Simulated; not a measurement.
The numbers below are computed, except where a source is named.
Os VIII, configuration [Kr] 4d10 4f14 5s1 5p6 5d2 (not the ground configuration). Level of theory: scalar-relativistic Kohn-Sham, LDA (Slater exchange, Perdew-Wang correlation), spin-polarised, spherical densities, finite nucleus; open shells are filled with parallel spins first (spin-orbit coupling, left out, can overturn this in heavy ions); Fermi nuclear charge, rms radius 5.4126 fm (a radial shooting solver on a logarithmic mesh with Libxc functionals).

Normalised radial functions P(r) = r R(r), r in bohr:

| r | 4f up | 5d down |
|---|---|---|
| 0.001005 | 0.0000 | 0.0000 |
| 0.001535 | 0.0000 | 0.0000 |
| 0.002327 | 0.0000 | 0.0001 |
| 0.003556 | 0.0000 | 0.0002 |
| 0.00539 | 0.0000 | 0.0007 |
| 0.008171 | 0.0000 | 0.0022 |
| 0.01249 | 0.0002 | 0.0067 |
| 0.01893 | 0.0011 | 0.0189 |
| 0.02869 | 0.0045 | 0.0497 |
| 0.04384 | 0.0186 | 0.1181 |
| 0.06646 | 0.0666 | 0.2295 |
| 0.1016 | 0.2087 | 0.3283 |
| 0.154 | 0.5197 | 0.2365 |
| 0.2334 | 0.9890 | -0.1552 |
| 0.3566 | 1.3506 | -0.4926 |
| 0.5406 | 1.2513 | -0.1661 |
| 0.8195 | 0.7815 | 0.6149 |
| 1.252 | 0.2992 | 0.9786 |
| 1.898 | 0.0595 | 0.6025 |
| 2.9 | 0.0039 | 0.1360 |
| 4.397 | 0.0000 | 0.0080 |

4f up: eigenvalue -155.53 eV, 0 radial nodes, <r> = 0.549 bohr, 90 % of the charge inside 0.893 bohr. 5d down (empty): eigenvalue -93.712 eV, 2 radial nodes at r = 0.203, 0.594 bohr, <r> = 1.37 bohr, 90 % of the charge inside 1.99 bohr.

Run time: the calculation behind this took 0.2 s (wall time) on one thread (processor not recorded).
